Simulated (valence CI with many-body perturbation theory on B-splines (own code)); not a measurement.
## Fl CVIII: electric-dipole lines

Method: configuration interaction combined with many-body perturbation theory (CI+MBPT): five valence electrons over a frozen Dirac-Fock core [He], a basis of 9 s, 9 p, 8 d, 6 f, 3 g, 1 h functions for each j, with the one-electron correlation potential Σ1, the two-electron term Σ2, the three-electron term Σ3, Breit, model QED; selected CI, second order for the rest (own B-spline code, finite nucleus).

No measured spectrum was set against this ion. As an estimate, large intervals hold to a few tenths of a per cent, small ones and those within an open d or f shell to about a per cent. Among the levels kept, up to 1800 cm⁻¹ of a level comes from second order outside the variational space, and about a tenth of that is noise between levels of different J, which matters for small intervals. The start configuration was taken from a lighter ion of the sequence.

Lines 151 to 200 of 234 in falling wavelength, among levels below 35484 eV, chosen from the strongest by gf and those to the six lowest levels. Wavelengths and rates use the calculated energies. Electric multipoles are in the length gauge, E1 and E2 with the static RPA response of the core. Weak lines are less certain than strong ones. Lines between different terms over intervals too small for the method are left out, as are lines whose strength nearly cancels. The highest levels of a list are the least certain.

Levels are named by their leading jj configuration (3d3/2^4 stands for four electrons in 3d with j = 3/2), which in mixed levels can hold well under half, so a name can repeat and another be missing. Letters in brackets count levels of one name in rising energy.

```
λ vac (nm)                               Upper                       Lower   A (s⁻¹)  S (a.u.) with core polarisation  S without
   0.09460      (2s 2p1/2^2 2p3/2 3p1/2) J=1/2  (2s^2 2p1/2^2 3p1/2) J=1/2  1.57e+15                         1.32e-03   1.32e-03
   0.09460  (2s 2p1/2^2 2p3/2 3p1/2) J=3/2 [b]  (2s^2 2p1/2^2 3p1/2) J=1/2  1.55e+15                         2.60e-03   2.60e-03
   0.09456         (2s 2p1/2^2 2p3/2 3s) J=1/2     (2s^2 2p1/2^2 3s) J=1/2  1.56e+15                         1.30e-03   1.30e-03
   0.09437          (2s 2p1/2^2 2p3/2^2) J=1/2  (2s^2 2p1/2^2 2p3/2) J=3/2  1.21e+15                         1.00e-03   1.00e-03
   0.09434     (2s 2p1/2^2 2p3/2 3s) J=3/2 [b]     (2s^2 2p1/2^2 3s) J=1/2  1.44e+15                         2.38e-03   2.38e-03
   0.09434          (2s 2p1/2^2 2p3/2^2) J=3/2  (2s^2 2p1/2^2 2p3/2) J=3/2  2.37e+15                         3.92e-03   3.92e-03
   0.09388        (2s 2p1/2 2p3/2^3) J=3/2 [b]  (2s^2 2p1/2 2p3/2^2) J=5/2  1.90e+15                         3.10e-03   3.11e-03
   0.09381        (2s 2p1/2 2p3/2^3) J=3/2 [b]  (2s^2 2p1/2 2p3/2^2) J=3/2  1.21e+14                         1.97e-04   1.97e-04
   0.09378            (2s 2p1/2 2p3/2^3) J=1/2  (2s^2 2p1/2 2p3/2^2) J=3/2  2.01e+15                         1.64e-03   1.64e-03
   0.09328             (2p1/2^2 2p3/2^3) J=3/2  (2s 2p1/2^2 2p3/2^2) J=5/2  6.10e+14                         9.77e-04   9.78e-04
   0.08255             (2s^2 2p1/2^2 5s) J=1/2  (2s^2 2p1/2^2 3p1/2) J=1/2  6.52e+13                         3.62e-05   3.62e-05
   0.08137          (2s^2 2p1/2^2 5p1/2) J=1/2     (2s^2 2p1/2^2 3s) J=1/2  3.61e+14                         1.92e-04   1.92e-04
   0.07285          (2s^2 2p1/2^2 4p1/2) J=1/2  (2s 2p1/2^2 2p3/2^2) J=1/2  8.79e+10                         3.35e-08   3.35e-08
   0.07033             (2s^2 2p1/2^2 4s) J=1/2  (2s^2 2p1/2 2p3/2^2) J=1/2  1.49e+10                         5.12e-09   5.12e-09
   0.06981             (2s^2 2p1/2^2 4s) J=1/2  (2s^2 2p1/2 2p3/2^2) J=3/2  3.86e+10                         1.30e-08   1.30e-08
   0.06697          (2s^2 2p1/2^2 4p3/2) J=3/2  (2s 2p1/2^2 2p3/2^2) J=1/2  5.39e+11                         3.20e-07   3.19e-07
   0.06622          (2s^2 2p1/2^2 4p3/2) J=3/2  (2s 2p1/2^2 2p3/2^2) J=5/2  1.39e+12                         7.95e-07   7.95e-07
   0.06550      (2s^2 2p1/2 2p3/2 3p1/2) J=1/2  (2s 2p1/2^2 2p3/2^2) J=3/2  1.15e+12                         3.19e-07   3.19e-07
   0.06548      (2s^2 2p1/2 2p3/2 3p1/2) J=1/2  (2s 2p1/2^2 2p3/2^2) J=1/2  1.60e+11                         4.42e-08   4.42e-08
   0.06548  (2s^2 2p1/2 2p3/2 3p1/2) J=3/2 [a]  (2s 2p1/2^2 2p3/2^2) J=1/2  3.26e+11                         1.81e-07   1.81e-07
   0.06504  (2s^2 2p1/2 2p3/2 3p1/2) J=3/2 [b]  (2s 2p1/2^2 2p3/2^2) J=3/2  2.33e+13                         1.27e-05   1.26e-05
   0.06502  (2s^2 2p1/2 2p3/2 3p1/2) J=3/2 [b]  (2s 2p1/2^2 2p3/2^2) J=1/2  1.10e+13                         5.95e-06   5.95e-06
   0.06489          (2s^2 2p1/2^2 4f5/2) J=5/2  (2s 2p1/2^2 2p3/2^2) J=5/2  2.06e+07                         1.66e-11   1.63e-11
   0.06476  (2s^2 2p1/2 2p3/2 3p1/2) J=3/2 [a]  (2s 2p1/2^2 2p3/2^2) J=5/2  4.61e+11                         2.47e-07   2.47e-07
   0.06475      (2s^2 2p1/2 2p3/2 3p1/2) J=5/2  (2s 2p1/2^2 2p3/2^2) J=5/2  1.11e+12                         8.89e-07   8.89e-07
   0.06443          (2s^2 2p1/2^2 4f7/2) J=7/2  (2s 2p1/2^2 2p3/2^2) J=5/2  2.68e+11                         2.83e-07   2.83e-07
   0.06440          (2s^2 2p1/2^2 4d3/2) J=3/2  (2s^2 2p1/2 2p3/2^2) J=1/2  6.66e+10                         3.51e-08   3.51e-08
   0.06432  (2s^2 2p1/2 2p3/2 3p1/2) J=3/2 [b]  (2s 2p1/2^2 2p3/2^2) J=5/2  1.54e+13                         8.08e-06   8.08e-06
   0.06427         (2s 2p1/2^2 2p3/2 3s) J=5/2  (2s 2p1/2^2 2p3/2^2) J=3/2  7.86e+13                         6.18e-05   6.18e-05
   0.06405     (2s 2p1/2^2 2p3/2 3s) J=3/2 [a]  (2s 2p1/2^2 2p3/2^2) J=3/2  1.56e+14                         8.09e-05   8.09e-05
   0.06404     (2s 2p1/2^2 2p3/2 3s) J=3/2 [a]  (2s 2p1/2^2 2p3/2^2) J=1/2  7.89e+14                         4.09e-04   4.09e-04
   0.06400          (2s^2 2p1/2^2 4d3/2) J=3/2  (2s^2 2p1/2 2p3/2^2) J=5/2  3.45e+11                         1.78e-07   1.78e-07
   0.06397          (2s^2 2p1/2^2 4d3/2) J=3/2  (2s^2 2p1/2 2p3/2^2) J=3/2  1.35e+08                         6.99e-11   6.94e-11
   0.06377     (2s^2 2p1/2 2p3/2 3s) J=3/2 [a]  (2s^2 2p1/2 2p3/2^2) J=1/2  2.79e+12                         1.43e-06   1.43e-06
   0.06371         (2s^2 2p1/2 2p3/2 3s) J=1/2  (2s^2 2p1/2 2p3/2^2) J=1/2  8.10e+14                         2.07e-04   2.07e-04
   0.06369     (2s^2 2p1/2 2p3/2 3s) J=3/2 [b]  (2s^2 2p1/2 2p3/2^2) J=1/2  8.06e+14                         4.11e-04   4.11e-04
   0.06364         (2s 2p1/2^2 2p3/2 3s) J=1/2  (2s 2p1/2^2 2p3/2^2) J=3/2  2.02e+15                         5.13e-04   5.13e-04
   0.06363         (2s 2p1/2^2 2p3/2 3s) J=1/2  (2s 2p1/2^2 2p3/2^2) J=1/2  8.23e+14                         2.09e-04   2.09e-04
   0.06357         (2s 2p1/2^2 2p3/2 3s) J=5/2  (2s 2p1/2^2 2p3/2^2) J=5/2  1.14e+15                         8.66e-04   8.66e-04
   0.06355     (2s 2p1/2^2 2p3/2 3s) J=3/2 [b]  (2s 2p1/2^2 2p3/2^2) J=3/2  1.09e+15                         5.52e-04   5.52e-04
   0.06354             (2s^2 2p1/2^2 3s) J=1/2  (2s^2 2p1/2^2 2p3/2) J=3/2  2.41e+15                         6.10e-04   6.10e-04
   0.06353     (2s 2p1/2^2 2p3/2 3s) J=3/2 [b]  (2s 2p1/2^2 2p3/2^2) J=1/2  3.19e+11                         1.62e-07   1.62e-07
   0.06338     (2s^2 2p1/2 2p3/2 3s) J=3/2 [a]  (2s^2 2p1/2 2p3/2^2) J=5/2  1.83e+14                         9.22e-05   9.21e-05
   0.06336         (2s^2 2p1/2 2p3/2 3s) J=5/2  (2s^2 2p1/2 2p3/2^2) J=5/2  1.13e+15                         8.52e-04   8.52e-04
   0.06335     (2s 2p1/2^2 2p3/2 3s) J=3/2 [a]  (2s 2p1/2^2 2p3/2^2) J=5/2  1.84e+15                         9.21e-04   9.21e-04
   0.06335     (2s^2 2p1/2 2p3/2 3s) J=3/2 [a]  (2s^2 2p1/2 2p3/2^2) J=3/2  1.04e+15                         5.21e-04   5.21e-04
   0.06332         (2s^2 2p1/2 2p3/2 3s) J=5/2  (2s^2 2p1/2 2p3/2^2) J=3/2  8.07e+13                         6.07e-05   6.06e-05
   0.06330     (2s^2 2p1/2 2p3/2 3s) J=3/2 [b]  (2s^2 2p1/2 2p3/2^2) J=5/2  1.76e+15                         8.80e-04   8.80e-04
   0.06329         (2s^2 2p1/2 2p3/2 3s) J=1/2  (2s^2 2p1/2 2p3/2^2) J=3/2  2.02e+15                         5.05e-04   5.05e-04
   0.06327     (2s^2 2p1/2 2p3/2 3s) J=3/2 [b]  (2s^2 2p1/2 2p3/2^2) J=3/2  2.62e+14                         1.31e-04   1.31e-04
```

The calculation behind this needed 5.1 min of wall time on one thread of Arm Neoverse N1. The host was shared, so the time is rough.
